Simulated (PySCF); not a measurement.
Caution: the highest occupied level lies above zero, a sign of self-interaction error and of too few diffuse functions.

Cartesian coordinates (Å):
SMILES: [NH2][Al-][OH]
```xyz
6

N     -0.9874     0.0402     0.0503
Al     0.3905     1.1034    -0.5949
O      1.8295     0.1242    -0.1951
H     -1.9606     0.3044    -0.0166
H     -0.9137    -0.8622     0.5105
H      1.6417    -0.7100     0.2459
```
Charge -1, spin multiplicity 1.

Task: Predict the HOMO and total energy from PBE0-D3(BJ)/def2-TZVPD in PySCF.

Result: 
| Quantity | Value |
|---|---|
| HOMO | 0.23 eV |
| total energy | -10180.07 eV |
